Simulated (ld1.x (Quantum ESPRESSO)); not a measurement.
PBE TM dataset for barium (Ba), fully relativistic all-electron reference.

barium (Ba), norm-conserving Troullier–Martins (Kleinman–Bylander form), made with ld1.x (Quantum ESPRESSO) 7.5 (PBE, fully relativistic). Core [Kr] 4d10 5s2, reference 5p6 5d0 6s1 6p0 (charge +1). Waves: 6s (bound): rc 3.35 bohr; 5p (bound): rc 3.05 bohr; 5d (bound, empty): rc 2.35 bohr. Local part: all-electron potential smoothed inside 1.85 bohr (lloc = -1). Core correction: none.

Open shells are filled in proportion to 2j + 1 (rel_dist='average').

All-electron outer shells of the reference configuration (PBE, scalar-relativistic, ld1.x):

```
shell  level (eV)  outermost node (bohr)  outermost maximum (bohr)
   5s      -39.34                   0.80                      1.47
   5p      -24.36                   0.86                      1.67
   6s       -7.58                   1.95                      3.86
   5d       -7.07                   1.00                      2.40
   6p       -4.99                   2.32                      4.83
```

Q: Does the generator finish with these settings?

A: Yes, a potential is produced.

Q: Estimate the cutoffs (Ry, on a coarse ladder) from which the occupation-weighted sum of valence levels, in a spherical-Bessel basis at the reference potential, stays within 10 and 1 mRy of its value at 400 Ry.

A: 10 Ry and 15 Ry.

Q: What does a ghost test show?

A: Ghost states, extra bound levels that the all-electron valence spectrum of the same l lacks: s at -88.1 eV, s at -1.18 eV. A true bound ghost makes a file unfit for plane-wave use.

Q: Which valence shell sets the plane-wave cutoff?

A: 5p: its level needs 12 Ry to come within 1 mRy, against 8 Ry for 6s.

Its largest configuration-test error is +98 meV (5p6 5d0 6s0 6p1). 1 of 7 tests not solved or not reliable. Not counted: 5p5 5d0 6s2 6p0 (solver errors, printed error -220 eV).

Run time: the run behind this took 2.6 s on one thread (processor not recorded).
